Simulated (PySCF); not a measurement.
Cards and structures have been mixed up. Pair them.

Structures:
1. `C[CH2][Ge@@H]([NH2])[SiH3]`
2. `C[C@@H]1C[SiH2][C@@H](F)[C@@H](F)O1`
3. `c1ccc(C2CCC2)nc1`

Card P (geometry PBE0-D3(BJ)/def2-SVP):
* Rotational constants A, B, C: 3.710, 0.826, 0.754 GHz
* Static isotropic polarisability (PBE0/def2-SVPD): 109.0 au
* Lowest triplet excitation (Tamm–Dancoff) (TDA PBE0/def2-SVPD): 4.14 eV
* HOMO energy (PBE0/def2-SVPD): -7.27 eV
* Isotropic shieldings of nuclei other than C and H, by class (GIAO PBE0/pcSseg-1): -88 (1 N) ppm

Card Q (geometry PBE0-D3(BJ)/def2-SVP):
- Rotational constants A, B, C: 2.111, 1.129, 0.862 GHz
- Static isotropic polarisability (PBE0/def2-SVPD): 89.7 au
- Point group: C1
- Dipole moment (PBE0/def2-SVPD): 2.88 D
- Isotropic shieldings of nuclei other than C and H, by class (GIAO PBE0/pcSseg-1): 220 (1 O), 338 (1 F), 434 (1 F), 400 (1 Si) ppm
- Vertical ionisation energy (ΔSCF PBE0/def2-SVPD): 9.79 eV
- 13C chemical shifts (computed TMS as zero) by class (GIAO PBE0/pcSseg-1): 109.5 (1 C), 83.8 (1 C), 64.3 (1 C), 26.7 (1 C), 17.0 (1 C) ppm

Card R (geometry PBE0-D3(BJ)/def2-SVP):
- Rotational constants A, B, C: 2.699, 1.898, 1.438 GHz
- Static isotropic polarisability (PBE0/def2-SVPD): 96.3 au
- Lowest singlet excitation (TDDFT PBE0/def2-SVPD): 5.78 eV (215 nm, f = 0.016)
- Dipole moment (PBE0/def2-SVPD): 1.75 D
- HOMO energy (PBE0/def2-SVPD): -7.02 eV

Each SMILES stands for a single optimised conformer of the isolated species, non-relativistic unless stated; the electronic structure was computed with PySCF and density fitting. NMR classes are plain means over equivalent atoms (diastereotopic ones count apart unless rotation or inversion swaps them), as if these changed places fast.

Q: Which card belongs to which structure?

A: P = 3, Q = 2, R = 1. What ties each card to its structure:
- 1 (card R), C2H11GeNSi, monoisotopic mass 151.0 u, 5 heavy atoms: an asymmetric top with C = 1.438 GHz, the highest such constant on the cards; polarisability 96.3 au for 76 electrons; dipole 1.75 D.
- 2 (card Q), C5H10F2OSi, monoisotopic mass 152.0 u, 9 heavy atoms: 5 C in 5 classes; the least shielded carbon (109.5 ppm) is an sp3 C–F carbon; an asymmetric top with C = 0.862 GHz; polarisability 89.7 au for 80 electrons, the smallest shown; dipole 2.88 D.
- 3 (card P), C9H11N, monoisotopic mass 133.1 u, 10 heavy atoms: an asymmetric top with C = 0.754 GHz, the lowest such constant on the cards; polarisability 109.0 au for 72 electrons, the largest shown.

Wall-clock times: PBE0/pcSseg-1 NMR shielding (2 runs, 19 to 21 atoms), 37 to 48 s each; PBE0-D3(BJ)/def2-SVP geometry optimisation (3 runs, 16 to 21 atoms), 1.7 to 2.6 min each; TDDFT PBE0/def2-SVPD (3 runs, 16 to 21 atoms), 54 s to 7.8 min each. They ran on one thread of Arm Neoverse V1 (where recorded). The times give a sense of scale, and aren't a controlled comparison. Some hosts were shared with other jobs.
